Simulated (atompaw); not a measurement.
**Logarithmic derivatives: Co, PAW (atompaw)**

- Element: Co
- Generator: atompaw 4.2.0.5
- Type: PAW
- Functional: PBEsol
- Relativity: scalar-relativistic
- Frozen core: [Ne]
- Valence charge: 17
- Reference configuration: 3s2 3p6 3d8 4s1 4p0
- Partial waves: 3s (bound); 4s (bound); 3p (bound); 4p (bound, empty); 3d (bound); 3d channel at 1.9 Ry
- Local potential: troulliermartins scheme with l = 3 at 0 Ry, radius 1.35 bohr
- Core correction: smooth core density matched at 0.95 bohr
- Augmentation charge: besselshape compensation charge, radius 1.55 bohr; PAW radius 1.75 bohr; waves and projectors: bloechl

The phase is arctan(r·u′/u) with u = r·R(r), unwrapped; energies in Ry, scanned from -9 to 5 Ry. A pole is an energy at which the radial function vanishes at the test radius. The pseudo phase is shifted by a multiple of π to meet the all-electron one at the reference energy, and phase errors are pseudo minus all-electron; the curves can meet again beyond the range given. Levels narrower than the energy grid can be missing from the lists of poles.

| channel | radius (bohr) | reference energy (Ry) | poles, all-electron | poles, pseudo | unbroken range about the reference energy with phases within 0.05 rad | phase error 1 Ry above the reference energy (rad) |
| --- | --- | --- | --- | --- | --- | --- |
| s | 1.76 | -0.32 | -7.00 | -7.00 | the whole range | -0.003 |
| p | 1.76 | -0.06 | -4.22 | -4.22 | the whole range | -0.000 |
| d | 1.76 | -0.31 | 0.35 | 0.35 | the whole range | +0.000 |

Phases in the p channel:

```tsv
E (Ry)	all-electron	pseudo
-9.00	1.363	1.363
-8.76	1.359	1.359
-8.52	1.355	1.355
-8.28	1.351	1.351
-8.04	1.346	1.346
-7.80	1.340	1.340
-7.56	1.334	1.334
-7.32	1.328	1.328
-7.08	1.320	1.320
-6.84	1.312	1.312
-6.60	1.302	1.302
-6.36	1.290	1.290
-6.12	1.275	1.275
-5.88	1.255	1.255
-5.64	1.227	1.227
-5.40	1.184	1.184
-5.16	1.105	1.105
-4.92	0.898	0.898
-4.68	-0.148	-0.148
-4.44	-1.347	-1.347
-4.20	-1.580	-1.580
-3.96	-1.667	-1.667
-3.72	-1.715	-1.715
-3.48	-1.746	-1.746
-3.24	-1.770	-1.770
-3.00	-1.790	-1.790
-2.76	-1.808	-1.808
-2.52	-1.825	-1.825
-2.28	-1.841	-1.841
-2.04	-1.857	-1.857
-1.80	-1.873	-1.873
-1.56	-1.891	-1.891
-1.32	-1.909	-1.909
-1.08	-1.929	-1.929
-0.84	-1.952	-1.952
-0.60	-1.976	-1.976
-0.36	-2.004	-2.004
-0.12	-2.036	-2.036
0.12	-2.073	-2.073
0.36	-2.116	-2.116
0.60	-2.168	-2.168
0.84	-2.231	-2.231
1.08	-2.308	-2.308
1.32	-2.405	-2.405
1.56	-2.525	-2.526
1.80	-2.677	-2.678
2.04	-2.864	-2.865
2.28	-3.083	-3.085
2.52	-3.318	-3.321
2.76	-3.546	-3.549
3.00	-3.747	-3.750
3.24	-3.913	-3.915
3.48	-4.045	-4.048
3.72	-4.150	-4.153
3.96	-4.234	-4.237
4.20	-4.302	-4.305
4.44	-4.358	-4.360
4.68	-4.404	-4.407
4.92	-4.443	-4.446
```

The atompaw run behind this needed 7 s (wall time) on one thread (processor not recorded).
